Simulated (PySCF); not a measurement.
C₂H₁₀BNO₂ (SMILES CNC.OBO), singlet, at the geometry of the source list; PySCF with CASSCF(6,4)/STO-3G.

The PySCF input:
```python
from pyscf import gto, scf, mcscf
import numpy

mol = gto.Mole()
mol.atom = '''
    B     0.03010000   -0.66290000   -1.17580000
    H    -0.58690000   -1.68220000   -1.16990000
    O     1.41690000   -0.87700000   -1.04980000
    H     1.92530000   -0.10420000   -1.29810000
    O    -0.40370000    0.35330000   -2.10030000
    H     0.12760000    0.34940000   -2.89320000
    C     0.26080000    1.30410000    0.61740000
    N    -0.51600000    0.10820000    0.32500000
    C    -0.54860000   -0.81060000    1.45180000
    H    -0.12730000    1.83500000    1.49180000
    H     1.29160000    1.00880000    0.80810000
    H     0.22870000    1.95960000   -0.25090000
    H    -1.45790000    0.37850000    0.05700000
    H    -0.90670000   -0.31980000    2.36120000
    H     0.45970000   -1.18850000    1.61260000
    H    -1.19350000   -1.65200000    1.21300000
'''
mol.basis = 'sto-3g'
mol.verbose = 4
mol.build()

mf = scf.RHF(mol)
mf.kernel()
mc = mcscf.CASSCF(mf, 4, 6)
mc.kernel()
occ = numpy.linalg.eigvalsh(mc.fcisolver.make_rdm1(mc.ci, mc.ncas, mc.nelecas))[::-1]
ss = mc.fcisolver.spin_square(mc.ci, mc.ncas, mc.nelecas)[0]
print('natural occupations', occ.round(4), ' <S^2>', round(ss, 4))
```

Task: Predict the main parts of the log of this PySCF run.

Result: 
```
PySCF version 2.14.0

[INPUT] verbose = 4
[INPUT] num. atoms = 16
[INPUT] num. electrons = 50
[INPUT] charge = 0
[INPUT] spin (= nelec alpha-beta = 2S) = 0
[INPUT] symmetry False subgroup None
[INPUT] Mole.unit = angstrom
[INPUT] Symbol           X                Y                Z      unit          X                Y                Z       unit  Magmom
[...]
nuclear repulsion = 264.182426082604
number of shells = 28
number of NR pGTOs = 120
number of NR cGTOs = 40
basis = sto-3g
ecp = {}

******** <class 'pyscf.scf.hf.RHF'> ********
method = RHF
initial guess = minao
damping factor = 0
level_shift factor = 0
DIIS = <class 'pyscf.scf.diis.CDIIS'>
diis_start_cycle = 1
diis_space = 8
diis_damp = 0
SCF conv_tol = 1e-09
SCF conv_tol_grad = None
SCF max_cycles = 50
direct_scf = True
direct_scf_tol = 1e-13
Set gradient conv threshold to 3.16228e-05
Initial guess from minao.
init E= -307.438487223617
[...]
cycle= 1 E= -306.36018506138  delta_E= 1.08  |g|= 0.61  |ddm|= 4.53
[...]
cycle= 2 E= -306.495924579107  delta_E= -0.136  |g|= 0.129  |ddm|= 0.971
[...]
cycle= 3 E= -306.501567672244  delta_E= -0.00564  |g|= 0.0299  |ddm|= 0.19
[...]
cycle= 4 E= -306.5019989742  delta_E= -0.000431  |g|= 0.00629  |ddm|= 0.0585
[...]
cycle= 5 E= -306.502016883306  delta_E= -1.79e-05  |g|= 0.00158  |ddm|= 0.0114
[...]
cycle= 6 E= -306.502018340595  delta_E= -1.46e-06  |g|= 0.000403  |ddm|= 0.00328
[...]
cycle= 7 E= -306.502018441825  delta_E= -1.01e-07  |g|= 3.88e-05  |ddm|= 0.00106
[...]
cycle= 8 E= -306.502018442714  delta_E= -8.89e-10  |g|= 9.48e-06  |ddm|= 9.18e-05
[...]
Extra cycle  E= -306.502018442761  delta_E= -4.71e-11  |g|= 3.55e-06  |ddm|= 1.79e-05
converged SCF energy = -306.502018442761

******** <class 'pyscf.mcscf.mc1step.CASSCF'> ********
CAS (3e+3e, 4o), ncore = 22, nvir = 14
max_cycle_macro = 50
max_cycle_micro = 4
conv_tol = 1e-07
conv_tol_grad = None
orbital rotation max_stepsize = 0.02
orbital rotation threshold for CI restart = 0.01
augmented hessian ah_max_cycle = 30
augmented hessian ah_conv_tol = 1e-12
augmented hessian ah_linear dependence = 1e-14
augmented hessian ah_level shift = 1e-08
augmented hessian ah_start_tol = 2.5
augmented hessian ah_start_cycle = 3
augmented hessian ah_grad_trust_region = 3
kf_trust_region = 3
kf_interval = 4
ci_response_space = 4
ci_grad_trust_region = 3
with_dep4 0
natorb = False
canonicalization = True
sorting_mo_energy = False
ao2mo_level = 2
internal_rotation = False
******** <class 'pyscf.fci.direct_spin1.FCISolver'> ********
max. cycles = 50
conv_tol = 1e-08
davidson only = False
linear dependence = 1e-12
level shift = 0.001
max iter space = 12
nroots = 1
pspace_size = 400
spin = None
CASCI E = -306.502693531026  S^2 = 0.0000000
Set conv_tol_grad to 0.000316228
macro iter   1 (  7 JK    2 micro), CASSCF E = -306.502913680232  dE = -2.20149206e-04  S^2 = 0.0000000
               |grad[o]|=0.00319  |grad[c]|=0.00454  |ddm|=0.00293  |maxRot[o]|=0.0568
macro iter   2 (  7 JK    2 micro), CASSCF E = -306.503757067768  dE = -8.43387536e-04  S^2 = 0.0000000
               |grad[o]|=0.00373  |grad[c]|=0.00287  |ddm|=0.0195  |maxRot[o]|=0.0696
macro iter   3 (  7 JK    2 micro), CASSCF E = -306.504942776359  dE = -1.18570859e-03  S^2 = 0.0000000
               |grad[o]|=0.00534  |grad[c]|=0.00716  |ddm|=0.0173  |maxRot[o]|=0.0696
macro iter   4 (  7 JK    2 micro), CASSCF E = -306.506276490194  dE = -1.33371383e-03  S^2 = 0.0000000
               |grad[o]|=0.00619  |grad[c]|=0.00619  |ddm|=0.0123  |maxRot[o]|=0.0697
macro iter   5 (  7 JK    2 micro), CASSCF E = -306.507496192540  dE = -1.21970235e-03  S^2 = 0.0000000
               |grad[o]|=0.0063  |grad[c]|=0.00077  |ddm|=0.00579  |maxRot[o]|=0.0697
macro iter   6 ( 21 JK    4 micro), CASSCF E = -306.508259022228  dE = -7.62829688e-04  S^2 = 0.0000000
               |grad[o]|=0.0061  |grad[c]|=0.0139  |ddm|=0.00768  |maxRot[o]|=0.136
macro iter   7 ( 21 JK    4 micro), CASSCF E = -306.508699091312  dE = -4.40069085e-04  S^2 = 0.0000000
[...]
macro iter  11 (  7 JK    2 micro), CASSCF E = -306.509659345544  dE = -2.64374004e-04  S^2 = 0.0000000
               |grad[o]|=0.00223  |grad[c]|=0.0124  |ddm|=0.00212  |maxRot[o]|=0.0695
macro iter  12 (  7 JK    2 micro), CASSCF E = -306.509916519812  dE = -2.57174268e-04  S^2 = 0.0000000
               |grad[o]|=0.00215  |grad[c]|=0.0175  |ddm|=0.00163  |maxRot[o]|=0.0695
macro iter  13 (  7 JK    2 micro), CASSCF E = -306.510114770331  dE = -1.98250519e-04  S^2 = 0.0000000
               |grad[o]|=0.00204  |grad[c]|=0.0177  |ddm|=0.00132  |maxRot[o]|=0.0694
macro iter  14 (  7 JK    2 micro), CASSCF E = -306.510192313838  dE = -7.75435073e-05  S^2 = 0.0000000
               |grad[o]|=0.00143  |grad[c]|=0.0129  |ddm|=0.000989  |maxRot[o]|=0.0697
macro iter  15 (  9 JK    3 micro), CASSCF E = -306.510188864801  dE =  3.44903725e-06  S^2 = 0.0000000
               |grad[o]|=0.000648  |grad[c]|=0.0013  |ddm|=0.000796  |maxRot[o]|=0.0447
macro iter  16 (  7 JK    2 micro), CASSCF E = -306.510191513376  dE = -2.64857545e-06  S^2 = 0.0000000
               |grad[o]|=0.000372  |grad[c]|=0.000393  |ddm|=8.86e-05  |maxRot[o]|=0.021
macro iter  17 (  7 JK    2 micro), CASSCF E = -306.510196543316  dE = -5.02994010e-06  S^2 = 0.0000000
               |grad[o]|=0.000338  |grad[c]|=0.00074  |ddm|=0.000432  |maxRot[o]|=0.0368
macro iter  18 (  7 JK    2 micro), CASSCF E = -306.510204080946  dE = -7.53762987e-06  S^2 = 0.0000000
               |grad[o]|=0.000329  |grad[c]|=0.00605  |ddm|=7.39e-05  |maxRot[o]|=0.0516
macro iter  19 (  7 JK    2 micro), CASSCF E = -306.510214396317  dE = -1.03153705e-05  S^2 = 0.0000000
               |grad[o]|=0.000274  |grad[c]|=0.00883  |ddm|=0.000222  |maxRot[o]|= 0.06
macro iter  20 (  7 JK    2 micro), CASSCF E = -306.510230154597  dE = -1.57582804e-05  S^2 = 0.0000000
               |grad[o]|=0.00026  |grad[c]|=0.0116  |ddm|=0.00132  |maxRot[o]|=0.0647
macro iter  21 (  7 JK    2 micro), CASSCF E = -306.510255303041  dE = -2.51484439e-05  S^2 = 0.0000000
               |grad[o]|=0.000276  |grad[c]|=0.013  |ddm|=0.00244  |maxRot[o]|=0.0671
macro iter  22 (  7 JK    2 micro), CASSCF E = -306.510291738484  dE = -3.64354430e-05  S^2 = 0.0000000
               |grad[o]|=0.000311  |grad[c]|=0.0131  |ddm|=0.00352  |maxRot[o]|=0.0672
macro iter  23 (  7 JK    2 micro), CASSCF E = -306.510332728084  dE = -4.09896003e-05  S^2 = 0.0000000
               |grad[o]|=0.000323  |grad[c]|=0.0127  |ddm|=0.00285  |maxRot[o]|=0.069
macro iter  24 (  7 JK    2 micro), CASSCF E = -306.510374252350  dE = -4.15242657e-05  S^2 = 0.0000000
               |grad[o]|=0.000365  |grad[c]|=0.0141  |ddm|=0.00244  |maxRot[o]|=0.0693
macro iter  25 (  7 JK    2 micro), CASSCF E = -306.510411746358  dE = -3.74940081e-05  S^2 = 0.0000000
               |grad[o]|=0.000381  |grad[c]|=0.0161  |ddm|=0.00255  |maxRot[o]|=0.0695
macro iter  26 (  7 JK    2 micro), CASSCF E = -306.510441650193  dE = -2.99038352e-05  S^2 = 0.0000000
               |grad[o]|=0.000396  |grad[c]|=0.0174  |ddm|=0.00369  |maxRot[o]|=0.0695
macro iter  27 (  7 JK    2 micro), CASSCF E = -306.510457834510  dE = -1.61843164e-05  S^2 = 0.0000000
               |grad[o]|=0.000351  |grad[c]|=0.0188  |ddm|=0.00571  |maxRot[o]|=0.0688
macro iter  28 (  7 JK    2 micro), CASSCF E = -306.510458872085  dE = -1.03757526e-06  S^2 = 0.0000000
               |grad[o]|=0.000196  |grad[c]|=0.00129  |ddm|=0.000304  |maxRot[o]|=0.0228
macro iter  29 (  4 JK    1 micro), CASSCF E = -306.510458952046  dE = -7.99614668e-08  S^2 = 0.0000000
               |grad[o]|=6.91e-05  |grad[c]|=9.97e-05  |ddm|=3.07e-05  |maxRot[o]|=0.00511
1-step CASSCF converged in  29 macro (244 JK  64 micro) steps
CASSCF canonicalization
Density matrix diagonal elements [1.99560752 1.99891668 1.99542157 0.01005422]
CASSCF energy = -306.510458952046
CASCI E = -306.510458952046  E(CI) = -8.33128533979720  S^2 = 0.0000000
natural occupations [1.9997 1.9985 1.992  0.0099]  <S^2> 0.0
```
